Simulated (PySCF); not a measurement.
PySCF input for Mg(H)(iPr) (C3H8Mg), SMILES C[CH](C)[MgH], PBE/def2-TZVP. Geometry: ωB97X-D3(BJ)/def2-SVP.

```python
import numpy as np
from pyscf import gto, scf, dft, lo
from pyscf.data import radii
from pyscf.prop.polarizability import rks as pol

mol = gto.M(
    atom='''
    Mg    1.68516204    0.02223932   -0.00000000
    H     3.35465478    0.37098369   -0.00000000
    C    -0.38698812   -0.39581887   -0.00000000
    C    -1.08831407    0.13117832    1.26283059
    C    -1.08831408    0.13117832   -1.26283059
    H    -0.49464652   -1.49914283    0.00000000
    H    -2.17038826   -0.10848469    1.26664995
    H    -1.01533592    1.23124635    1.34730104
    H    -0.66440337   -0.29173135    2.19071397
    H    -0.66440338   -0.29173135   -2.19071397
    H    -2.17038826   -0.10848469   -1.26664995
    H    -1.01533593    1.23124636   -1.34730103
    ''',
    basis='def2-TZVP',
    charge=0,
    spin=0,
    symmetry=True,
    max_memory=1600,
    verbose=4,
)
mf = dft.RKS(mol, xc='pbe').density_fit(auxbasis='def2-universal-jkfit')
mf.grids.level = 3
mf.conv_tol = 1e-10
mf.max_cycle = 100
mf.kernel()
mf.analyze()

dm = mf.make_rdm1()
dma, dmb = (dm[0], dm[1]) if dm.ndim == 3 else (dm / 2, dm / 2)
S, Zs, sl = mol.intor('int1e_ovlp'), mol.atom_charges(), mol.aoslice_by_atom()[:, 2:]
def atom_sum(d, blocks=sl):
    return np.array([d[p0:p1].sum() for p0, p1 in blocks])
pop = {'Mulliken': (atom_sum(np.diag(dma @ S)), atom_sum(np.diag(dmb @ S)))}
for name, c in (('lowdin', lo.orth_ao(mol, 'lowdin', pre_orth_ao=None)), ('meta_lowdin', lo.orth_ao(mol, 'meta_lowdin'))):
    c = S @ c
    pop[name] = (atom_sum(np.diag(c.T @ dma @ c)), atom_sum(np.diag(c.T @ dmb @ c)))
orbo = mf.mo_coeff[:, mf.mo_occ > 0]
c = S @ lo.vec_lowdin(lo.iao.iao(mol, orbo), S)
ref = lo.iao.reference_mol(mol).aoslice_by_atom()[:, 2:]
pop['IAO'] = (atom_sum(np.diag(c.T @ dma @ c), ref), atom_sum(np.diag(c.T @ dmb @ c), ref))
for name, (a, b) in pop.items():
    print(name, 'charges', (Zs - a - b).round(4), 'spin', (a - b).round(4))
PS, RS = (dma + dmb) @ S, (dma - dmb) @ S
mayer = np.array([[(PS[a:b, c:d] * PS[c:d, a:b].T + RS[a:b, c:d] * RS[c:d, a:b].T).sum() for c, d in sl] for a, b in sl])
c = S @ lo.orth_ao(mol, 'lowdin', pre_orth_ao=None)
wa, wb = c.T @ dma @ c, c.T @ dmb @ c
wiberg = np.array([[2 * (wa[a:b, e:f]**2 + wb[a:b, e:f]**2).sum() for e, f in sl] for a, b in sl])
for i in range(mol.natm):
    for j in range(i):
        if max(mayer[i, j], wiberg[i, j]) > 0.1:
            print(f'bond order {mol.atom_symbol(j)}{j + 1}-{mol.atom_symbol(i)}{i + 1}: Mayer {mayer[i, j]:.3f}, Wiberg (Lowdin) {wiberg[i, j]:.3f}')
# multipoles about the centre of nuclear charge
Zn = np.array([gto.charge(mol.atom_pure_symbol(i)) for i in range(mol.natm)])
O = Zn @ mol.atom_coords() / Zn.sum()
R = mol.atom_coords() - O
with mol.with_common_orig(O):
    r, rr = mol.intor('int1e_r'), mol.intor('int1e_rr').reshape(3, 3, mol.nao, mol.nao)
dip = (Zs @ R - np.einsum('xij,ij->x', r, dma + dmb)) * 2.541746473
q2 = np.einsum('a,ax,ay->xy', Zs, R, R) - np.einsum('xyij,ij->xy', rr, dma + dmb)
quad = (1.5 * q2 - 0.5 * np.trace(q2) * np.eye(3)) * 1.3450342
print('dipole / D', dip.round(4), 'traceless quadrupole (Buckingham) / D A', quad.round(4))
# charges fitted to the electrostatic potential on shells of 1.4 to 2.0 van der Waals radii
rv = radii.VDW[Zn]
leb = dft.LebedevGrid.MakeAngularGrid(50)[:, :3]
pts = np.vstack([p for s in (1.4, 1.6, 1.8, 2.0) for i in range(mol.natm) for p in [mol.atom_coord(i) + s * rv[i] * leb]
                 for p in [p[(np.linalg.norm(p[:, None] - mol.atom_coords(), axis=2) >= s * rv - 1e-6).all(1)]]])
A = 1 / np.linalg.norm(pts[:, None] - mol.atom_coords(), axis=2)
V = A @ Zs - np.hstack([np.einsum('gij,ij->g', mol.intor('int1e_grids', grids=p), dma + dmb) for p in np.array_split(pts, 40)])
n = mol.natm
esp = np.linalg.solve(np.block([[A.T @ A, np.ones((n, 1))], [np.ones((1, n)), np.zeros((1, 1))]]), np.r_[A.T @ V, mol.charge])[:n]
print('ESP charges', esp.round(4))
p = pol.Polarizability(mf)
p.max_cycle_cphf = 60
try:
    alpha = p.polarizability()
except RuntimeError as err:
    print('polarisability failed:', err)
```

It prints:

```
PySCF version 2.14.0

[INPUT] verbose = 4
[INPUT] num. atoms = 12
[INPUT] num. electrons = 38
[INPUT] charge = 0
[INPUT] spin (= nelec alpha-beta = 2S) = 0
[INPUT] symmetry True subgroup None
[INPUT] Mole.unit = angstrom
[INPUT] Symbol           X                Y                Z      unit          X                Y                Z       unit  Magmom
[INPUT]  1 Mg     1.685162040000   0.022239320000   0.000000000000 AA    3.184494731113   0.042026223997   0.000000000000 Bohr   0.0
[INPUT]  2 H      3.354654780000   0.370983690000   0.000000000000 AA    6.339378776663   0.701057570781   0.000000000000 Bohr   0.0
[INPUT]  3 C     -0.386988120000  -0.395818870000   0.000000000000 AA   -0.731301560260  -0.747989259235   0.000000000000 Bohr   0.0
[INPUT]  4 C     -1.088314070000   0.131178320000   1.262830590000 AA   -2.056615529811   0.247891098281   2.386403956823 Bohr   0.0
[INPUT]  5 C     -1.088314080000   0.131178320000  -1.262830590000 AA   -2.056615548708   0.247891098281  -2.386403956823 Bohr   0.0
[INPUT]  6 H     -0.494646520000  -1.499142830000   0.000000000000 AA   -0.934746451269  -2.832969370305   0.000000000000 Bohr   0.0
[INPUT]  7 H     -2.170388260000  -0.108484690000   1.266649950000 AA   -4.101439395371  -0.205006352808   2.393621501194 Bohr   0.0
[INPUT]  8 H     -1.015335920000   1.231246350000   1.347301040000 AA   -1.918706813233   2.326718393370   2.546029972942 Bohr   0.0
[INPUT]  9 H     -0.664403370000  -0.291731350000   2.190713970000 AA   -1.255540405538  -0.551292353450   4.139849420559 Bohr   0.0
[INPUT] 10 H     -0.664403380000  -0.291731350000  -2.190713970000 AA   -1.255540424435  -0.551292353450  -4.139849420559 Bohr   0.0
[INPUT] 11 H     -2.170388260000  -0.108484690000  -1.266649950000 AA   -4.101439395371  -0.205006352808  -2.393621501194 Bohr   0.0
[INPUT] 12 H     -1.015335930000   1.231246360000  -1.347301030000 AA   -1.918706832131   2.326718412268  -2.546029954044 Bohr   0.0

nuclear repulsion = 137.80587635905
point group symmetry = Cs
symmetry origin: [ 0.00000000e+00 -2.48648175e-09  4.97296380e-10]
symmetry axis x: [1.00000000e+00 2.12417161e-10 2.69478251e-09]
symmetry axis y: [ 2.12417161e-10 -1.00000000e+00 -4.02804800e-11]
symmetry axis z: [ 2.69478251e-09  4.02806996e-11 -1.00000000e+00]
num. orbitals of irrep A' = 102
num. orbitals of irrep A" = 71
number of shells = 77
number of NR pGTOs = 255
number of NR cGTOs = 173
basis = def2-TZVP
ecp = {}


[settings echo left out]
init E= -318.762729798123
HOMO (A') = -0.274069119499217  LUMO (A') = -0.0739627960192258  gap/eV = 5.44517
cycle= 1 E= -318.77898476059  delta_E= -0.0163  |g|= 0.665  |ddm|= 2.43
HOMO (A') = -0.0874467884866874  LUMO (A') = -0.0234832967247023  gap/eV = 1.74054
cycle= 2 E= -318.322627744845  delta_E= 0.456  |g|= 1.37  |ddm|= 2.21
HOMO (A') = -0.186530837508233  LUMO (A') = -0.037151213612845  gap/eV = 4.06483
cycle= 3 E= -318.898251709396  delta_E= -0.576  |g|= 0.189  |ddm|= 1.74
HOMO (A') = -0.180716182647398  LUMO (A') = -0.0381943971392617  gap/eV = 3.87822
cycle= 4 E= -318.910743434098  delta_E= -0.0125  |g|= 0.0736  |ddm|= 0.31
HOMO (A') = -0.183819088213447  LUMO (A') = -0.0388791617897224  gap/eV = 3.94402
cycle= 5 E= -318.91198373161  delta_E= -0.00124  |g|= 0.0263  |ddm|= 0.0608
HOMO (A') = -0.182700642438999  LUMO (A') = -0.0378889163904699  gap/eV = 3.94053
cycle= 6 E= -318.912187723134  delta_E= -0.000204  |g|= 0.00257  |ddm|= 0.0291
HOMO (A') = -0.182883696281962  LUMO (A') = -0.0379626975776968  gap/eV = 3.94350
cycle= 7 E= -318.912189916567  delta_E= -2.19e-06  |g|= 0.000797  |ddm|= 0.00476
HOMO (A') = -0.182955811084522  LUMO (A') = -0.0379951744131457  gap/eV = 3.94458
cycle= 8 E= -318.912190126924  delta_E= -2.1e-07  |g|= 0.000188  |ddm|= 0.00132
HOMO (A') = -0.182949287794429  LUMO (A') = -0.0379802961452041  gap/eV = 3.94481
cycle= 9 E= -318.912190136929  delta_E= -1e-08  |g|= 3.3e-05  |ddm|= 0.00027
HOMO (A') = -0.182947344592687  LUMO (A') = -0.0379815433792942  gap/eV = 3.94472
cycle= 10 E= -318.91219013732  delta_E= -3.91e-10  |g|= 6.28e-06  |ddm|= 6.16e-05
HOMO (A') = -0.182947208179677  LUMO (A') = -0.0379810500823582  gap/eV = 3.94473
cycle= 11 E= -318.91219013733  delta_E= -1.05e-11  |g|= 1.98e-06  |ddm|= 1.1e-05
HOMO (A') = -0.182947074395859  LUMO (A') = -0.0379810303179947  gap/eV = 3.94473
Extra cycle  E= -318.912190137331  delta_E= -3.41e-13  |g|= 2.16e-06  |ddm|= 6.31e-06
converged SCF energy = -318.912190137331
**** SCF Summaries ****
Total Energy =                        -318.912190137330640
Nuclear Repulsion Energy =             137.805876359050444
One-electron Energy =                 -712.039929162207045
Two-electron Energy =                  255.321862665825961
Two-electron Coulomb Energy =          290.750741285928939
DFT Exchange-Correlation Energy =      -35.428878620102978
HOMO-LUMO gap [eV] =                     3.944726985195093
Wave-function symmetry = A'
occupancy for each irrep:     A'   A"
                              13    6
[...]
pop of  0 Mg 2px          1.99979
pop of  0 Mg 2py          1.99962
pop of  0 Mg 2pz          1.99961
pop of  0 Mg 3px          0.03250
pop of  0 Mg 3py          0.00408
pop of  0 Mg 3pz          0.00091
pop of  0 Mg 4px          0.01040
pop of  0 Mg 4py          0.00061
pop of  0 Mg 4pz          0.00035
pop of  0 Mg 5px          0.00361
pop of  0 Mg 5py          0.00039
pop of  0 Mg 5pz          0.00035
pop of  0 Mg 3dxy         0.00012
pop of  0 Mg 3dyz         0.00000
pop of  0 Mg 3dz^2        0.00015
pop of  0 Mg 3dxz         0.00007
pop of  0 Mg 3dx2-y2      0.00037
pop of  0 Mg 4dxy         0.00050
pop of  0 Mg 4dyz         0.00004
pop of  0 Mg 4dz^2        0.00116
pop of  0 Mg 4dxz         0.00016
pop of  0 Mg 4dx2-y2      0.00331
pop of  0 Mg 5dxy         0.00029
pop of  0 Mg 5dyz         0.00001
pop of  0 Mg 5dz^2        0.00007
pop of  0 Mg 5dxz         0.00031
pop of  0 Mg 5dx2-y2      0.00013
pop of  1 H 1s            1.46124
pop of  1 H 2s            0.01629
pop of  1 H 3s            0.00501
pop of  1 H 2px           0.00366
pop of  1 H 2py           0.00015
pop of  1 H 2pz           0.00000
pop of  2 C 1s            1.99986
pop of  2 C 2s            1.12268
pop of  2 C 3s            0.00831
pop of  2 C 4s            0.00081
pop of  2 C 5s            0.00019
pop of  2 C 2px           1.35104
pop of  2 C 2py           1.09076
pop of  2 C 2pz           0.97441
pop of  2 C 3px           0.01839
pop of  2 C 3py           0.00151
pop of  2 C 3pz           0.00108
pop of  2 C 4px           0.00025
pop of  2 C 4py           0.00047
pop of  2 C 4pz           0.00054
pop of  2 C 3dxy          0.00018
pop of  2 C 3dyz          0.00034
pop of  2 C 3dz^2         0.00106
pop of  2 C 3dxz          0.00050
pop of  2 C 3dx2-y2       0.00201
pop of  2 C 4dxy          0.00016
pop of  2 C 4dyz          0.00009
pop of  2 C 4dz^2         0.00045
pop of  2 C 4dxz          0.00025
pop of  2 C 4dx2-y2       0.00075
pop of  2 C 4f-3          0.00031
pop of  2 C 4f-2          0.00003
pop of  2 C 4f-1          0.00034
pop of  2 C 4f+0          0.00002
pop of  2 C 4f+1          0.00030
pop of  2 C 4f+2          0.00002
pop of  2 C 4f+3          0.00006
pop of  3 C 1s            1.99985
pop of  3 C 2s            1.04162
pop of  3 C 3s            0.00228
pop of  3 C 4s            0.00117
pop of  3 C 5s            0.00007
pop of  3 C 2px           1.11057
pop of  3 C 2py           1.10881
pop of  3 C 2pz           1.06739
pop of  3 C 3px           0.00168
pop of  3 C 3py           0.00154
pop of  3 C 3pz           0.00206
pop of  3 C 4px           0.00057
pop of  3 C 4py           0.00027
pop of  3 C 4pz           0.00055
pop of  3 C 3dxy          0.00027
pop of  3 C 3dyz          0.00049
pop of  3 C 3dz^2         0.00081
pop of  3 C 3dxz          0.00083
pop of  3 C 3dx2-y2       0.00123
pop of  3 C 4dxy          0.00005
pop of  3 C 4dyz          0.00012
pop of  3 C 4dz^2         0.00023
pop of  3 C 4dxz          0.00010
pop of  3 C 4dx2-y2       0.00026
pop of  3 C 4f-3          0.00050
pop of  3 C 4f-2          0.00003
pop of  3 C 4f-1          0.00048
pop of  3 C 4f+0          0.00002
pop of  3 C 4f+1          0.00066
pop of  3 C 4f+2          0.00003
pop of  3 C 4f+3          0.00022
pop of  4 C 1s            1.99985
pop of  4 C 2s            1.04162
pop of  4 C 3s            0.00228
pop of  4 C 4s            0.00117
pop of  4 C 5s            0.00007
pop of  4 C 2px           1.11057
pop of  4 C 2py           1.10881
pop of  4 C 2pz           1.06739
pop of  4 C 3px           0.00168
pop of  4 C 3py           0.00154
pop of  4 C 3pz           0.00206
pop of  4 C 4px           0.00057
pop of  4 C 4py           0.00027
pop of  4 C 4pz           0.00055
pop of  4 C 3dxy          0.00027
pop of  4 C 3dyz          0.00049
pop of  4 C 3dz^2         0.00081
pop of  4 C 3dxz          0.00083
pop of  4 C 3dx2-y2       0.00123
pop of  4 C 4dxy          0.00005
pop of  4 C 4dyz          0.00012
pop of  4 C 4dz^2         0.00023
pop of  4 C 4dxz          0.00010
pop of  4 C 4dx2-y2       0.00026
pop of  4 C 4f-3          0.00050
pop of  4 C 4f-2          0.00003
pop of  4 C 4f-1          0.00048
pop of  4 C 4f+0          0.00002
pop of  4 C 4f+1          0.00066
pop of  4 C 4f+2          0.00003
pop of  4 C 4f+3          0.00022
pop of  5 H 1s            0.90608
pop of  5 H 2s            0.00358
pop of  5 H 3s            0.00209
pop of  5 H 2px           0.00040
pop of  5 H 2py           0.00053
pop of  5 H 2pz           0.00013
pop of  6 H 1s            0.89667
pop of  6 H 2s            0.00397
pop of  6 H 3s            0.00252
pop of  6 H 2px           0.00052
pop of  6 H 2py           0.00013
pop of  6 H 2pz           0.00011
pop of  7 H 1s            0.89669
pop of  7 H 2s            0.00305
pop of  7 H 3s            0.00218
pop of  7 H 2px           0.00008
pop of  7 H 2py           0.00057
pop of  7 H 2pz           0.00009
pop of  8 H 1s            0.89307
pop of  8 H 2s            0.00318
pop of  8 H 3s            0.00212
pop of  8 H 2px           0.00012
pop of  8 H 2py           0.00017
pop of  8 H 2pz           0.00045
pop of  9 H 1s            0.89307
pop of  9 H 2s            0.00318
pop of  9 H 3s            0.00212
pop of  9 H 2px           0.00012
pop of  9 H 2py           0.00017
pop of  9 H 2pz           0.00045
pop of  10 H 1s           0.89667
pop of  10 H 2s           0.00397
pop of  10 H 3s           0.00252
pop of  10 H 2px          0.00052
pop of  10 H 2py          0.00013
pop of  10 H 2pz          0.00011
pop of  11 H 1s           0.89669
pop of  11 H 2s           0.00305
pop of  11 H 3s           0.00218
pop of  11 H 2px          0.00008
pop of  11 H 2py          0.00057
pop of  11 H 2pz          0.00009
 [note: PySCF takes these on meta-Lowdin orbitals]
 ** Mulliken atomic charges  **
charge of    0Mg =      1.07721
charge of    1H =     -0.48636
charge of    2C =     -0.57716
charge of    3C =     -0.34474
charge of    4C =     -0.34474
charge of    5H =      0.08718
charge of    6H =      0.09608
charge of    7H =      0.09734
charge of    8H =      0.10089
charge of    9H =      0.10089
charge of   10H =      0.09608
charge of   11H =      0.09734
Dipole moment(X, Y, Z, Debye): -0.41034, -0.32067,  0.00000
Mulliken charges [ 0.3557 -0.0908 -0.3033 -0.3609 -0.3609  0.1105  0.0998  0.1093  0.1157
  0.1157  0.0998  0.1093] spin [0. 0. 0. 0. 0. 0. 0. 0. 0. 0. 0. 0.]
lowdin charges [ 0.4849 -0.1824 -0.4897 -0.3391 -0.3391  0.1465  0.1124  0.1227  0.1244
  0.1244  0.1124  0.1227] spin [0. 0. 0. 0. 0. 0. 0. 0. 0. 0. 0. 0.]
meta_lowdin charges [ 1.0772 -0.4864 -0.5772 -0.3447 -0.3447  0.0872  0.0961  0.0973  0.1009
  0.1009  0.0961  0.0973] spin [0. 0. 0. 0. 0. 0. 0. 0. 0. 0. 0. 0.]
IAO charges [ 1.1932 -0.5467 -0.6623 -0.4247 -0.4247  0.1147  0.1214  0.1249  0.129
  0.129   0.1214  0.1249] spin [0. 0. 0. 0. 0. 0. 0. 0. 0. 0. 0. 0.]
bond order Mg1-H2: Mayer 0.900, Wiberg (Lowdin) 0.940
bond order Mg1-C3: Mayer 0.748, Wiberg (Lowdin) 0.776
bond order Mg1-C4: Mayer 0.019, Wiberg (Lowdin) 0.149
bond order C3-C4: Mayer 0.991, Wiberg (Lowdin) 1.321
bond order Mg1-C5: Mayer 0.019, Wiberg (Lowdin) 0.149
bond order C3-C5: Mayer 0.991, Wiberg (Lowdin) 1.321
bond order C4-C5: Mayer -0.013, Wiberg (Lowdin) 0.162
bond order C3-H6: Mayer 0.920, Wiberg (Lowdin) 0.816
bond order C4-H7: Mayer 0.952, Wiberg (Lowdin) 0.900
bond order C4-H8: Mayer 0.966, Wiberg (Lowdin) 0.896
bond order C4-H9: Mayer 0.967, Wiberg (Lowdin) 0.895
bond order C5-H10: Mayer 0.967, Wiberg (Lowdin) 0.895
bond order C5-H11: Mayer 0.952, Wiberg (Lowdin) 0.900
bond order C5-H12: Mayer 0.966, Wiberg (Lowdin) 0.896
dipole / D [-0.4103 -0.3207  0.    ] traceless quadrupole (Buckingham) / D A [[-12.3835  -3.0458  -0.    ]
 [ -3.0458   6.711   -0.    ]
 [ -0.      -0.       5.6725]]
ESP charges [ 0.5746 -0.3788  0.3223 -0.4013 -0.4013 -0.1207  0.0828  0.0653  0.0545
  0.0545  0.0828  0.0653]
Isotropic polarizability 73.3875734103
Polarizability anisotropy 24.6632956207
```

The run converged.

Cost: very roughly 60 core-seconds.
